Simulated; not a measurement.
A single point on C2H7AlFN.

```yaml
crystal:
  periodic: [false, false, false]
  atoms:
    - {symbol: C, position_ang: [-1.250649, 0.464293, 0.851557]}
    - {symbol: C, position_ang: [0.045328, 0.084632, 0.260544]}
    - {symbol: N, position_ang: [1.108857, 0.276771, 0.965525]}
    - {symbol: F, position_ang: [-0.245036, 0.397202, -2.661794]}
    - {symbol: Al, position_ang: [0.412806, -0.743770, -1.616327]}
    - {symbol: H, position_ang: [-1.193336, 0.892257, 1.858389]}
    - {symbol: H, position_ang: [-1.900587, -0.415748, 0.859329]}
    - {symbol: H, position_ang: [-1.735561, 1.174009, 0.173856]}
    - {symbol: H, position_ang: [2.005686, 0.034851, 0.550799]}
    - {symbol: H, position_ang: [1.102624, 0.662191, 1.905484]}
    - {symbol: H, position_ang: [-0.304190, -2.174487, -1.622476]}
    - {symbol: H, position_ang: [2.030956, -0.707300, -1.490783]}
basis:
  gaussian: {orbitals: def2-QZVPP}
correlation: {method: mp2}
```

```sh
$ dft run in.yaml --threads 4 --pin off --events-out ev --progress --plain --max-ram 10444MiB
```

It prints (some lines left out):

```
Functional definition: HF
3016 factors; integrals over basis functions are off by at most 9.1e-4 eV
mean field evaluation 1: about -12942.7311 eV, gradient 4.3e1 eV
mean field evaluation 2: about -12942.8615 eV, gradient 4.3e1 eV
mean field evaluation 4: about -12947.1128 eV, gradient 4.5e0 eV
mean field evaluation 8: about -12947.1865 eV, gradient 2.9e-1 eV
mean field -12947.18704535 eV, -475.8003479982 hartree, gradient 1.8e-6 eV, S^2 0.000000; 0 other end points of the search recorded, 0 dependent functions left out
9 core orbitals not correlated: weight in the atoms' cores, before any rotation towards them, 1.000 or more for the frozen orbitals, at most 0.000 for the correlated occupied ones
reference -12947.18704535 eV, -475.8003479982 hartree; 15, 15 occupied and 484, 484 virtual orbitals, 3016 factors
second order -25.76065383 eV of doubles, -0.00000000 eV of singles
Total energy: -12972.94769919 eV, -476.7470345653 hartree
```

It took 25 s on 4 threads of an Arm Neoverse V1 on a shared host, with 3.3 GiB of host memory at the peak.
